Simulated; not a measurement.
Values are calculated unless marked as measured or tabulated.
The aluminium ion Al2+, 11 electrons, occupied as [Ne] 3s0.5 3p0.5 (fractional occupations, a model configuration).

Code: a radial shooting solver on a logarithmic mesh with Libxc functionals. Model: non-relativistic Kohn-Sham, PW91, spin-polarised, spherical densities, point nucleus; open shells are filled with parallel spins first.

Energy parts (hartree):
total: -241.31719
kinetic: 240.95230
electron-nucleus: -567.93176
Hartree: 103.71292
exchange-correlation: -18.05065

Orbitals (lengths in bohr, moments of r in powers of bohr; <r^-3> diverges for s and p1/2):
[
 {"orbital": "1s up", "occ.": "1", "eigenvalue (hartree)": "-56.23737", "<r^4>": "0.0009903", "<r^-3>": "-"},
 {"orbital": "1s down", "occ.": "1", "eigenvalue (hartree)": "-56.23325", "<r^4>": "0.0009902", "<r^-3>": "-"},
 {"orbital": "2s up", "occ.": "1", "eigenvalue (hartree)": "-4.74672", "<r^4>": "0.4153", "<r^-3>": "-"},
 {"orbital": "2s down", "occ.": "1", "eigenvalue (hartree)": "-4.73917", "<r^4>": "0.4122", "<r^-3>": "-"},
 {"orbital": "2p up", "occ.": "3", "eigenvalue (hartree)": "-3.35299", "<r^4>": "0.4785", "<r^-3>": "35.74"},
 {"orbital": "2p down", "occ.": "3", "eigenvalue (hartree)": "-3.34467", "<r^4>": "0.4715", "<r^-3>": "35.81"},
 {"orbital": "3s up", "occ.": "0.5", "eigenvalue (hartree)": "-0.91225", "<r^4>": "47.58", "<r^-3>": "-"},
 {"orbital": "3p up", "occ.": "0.5", "eigenvalue (hartree)": "-0.67082", "<r^4>": "87.57", "<r^-3>": "2.790"},
 {"orbital": "3d up", "occ.": "0", "eigenvalue (hartree)": "-0.38361", "<r^4>": "281.0", "<r^-3>": "0.09955"},
 {"orbital": "4s up", "occ.": "0", "eigenvalue (hartree)": "-0.34609", "<r^4>": "1010", "<r^-3>": "-"}
]

The highest occupied level is 3p up at -18.254 eV. Spin moment in Bohr magnetons: 1. The density falls to 0.001 e/bohr^3 at r = 3.50 bohr.

Run time: the calculation behind this took 0.16 s of wall time on one thread of Arm Neoverse N1. The host was shared, so the time is rough.
